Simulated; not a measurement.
System: GeHSF, charge 0, singlet. GeHSF (SMILES [SH][Ge][F]).
B3LYP-D3(BJ)/def2-TZVP minimum from the program:
```xyz
4

Ge     0.4404    -0.0669     0.5211
F      0.8194     1.4809    -0.2519
S     -1.2485    -0.5895    -0.8843
H     -1.4931    -1.7556    -0.2584
```

Total energies in def2-SVP, 18 correlated electrons, 20 frozen orbitals. Open shells are spin-unrestricted; no spin-orbit coupling. Cores are frozen in correlated methods (noble-gas shells, and filled d and f shells in the p block). No relativity.

```tsv
method	program	energy (Eh)	minus CCSDT(Q) (mEh)
HF	unnamed code	-2572.50482	435.15
MP2	unnamed code	-2572.89982	40.15
CCSD	unnamed code	-2572.92661	13.36
CCSD(T)	unnamed code	-2572.93772	2.25
CCSDT(Q)	unnamed code	-2572.93997	0.00
```

Rough core times of the program's runs on a shared machine: CCSD(T) under 20 s, CCSDT(Q) 70 s.
